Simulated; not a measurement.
Reactions of C5H10 (`CC1CC1C`).

Program: an electronic-structure code. Geometries: PBE0-D4/def2-TZVP. ΔE: electronic, gas phase. CBS: MP2 limit from def2 TZ/QZ plus the TZ coupled-cluster correction, frozen cores. def2 core potentials past Kr. For Cd outer-core shells are correlated without core-valence functions, which leaves a few kJ/mol of doubt a bond. Each species was taken in one conformer, which may not be the lowest.

**Question.** Order these by ΔE at CCSD(T)/CBS, lowest first. (An estimate is asked.)
A. `C[C@H]1C[C@@H]1C` + `C[CH2][Al]([OH])[SH]` → `C[CH2][Al]([SH])[O]C` + `CC1CC1`
B. `C[C@H]1C[C@@H]1C` + `C[SiH](S)S` → `CS[SiH](C)S` + `CC1CC1`
C. `C[C@H]1C[C@@H]1C` + `CCC(C)C(C)C` → `CC[C@@H](C)[C@H](C)CC` + `CC1CC1`
D. `C[C@H]1C[C@@H]1C` + `[F][Cd][SH]` → `C[S][Cd][F]` + `CC1CC1`

**Answer.** C (+0.08 eV), B (+0.18 eV), D (+0.34 eV), A (+0.70 eV).

Largest T1 diagnostic: 0.016, for `[F][Cd][SH]`.

Wall-clock times of runs on species here: PBE0-D4/def2-TZVP vibrational analysis (6 runs), 13 s to 4 min each. They ran on 2 to 4 threads of various AMD EPYC and Arm Neoverse processors, plus one NVIDIA H100 GPU for one of the runs. Shared hosts and GPUs; development build.
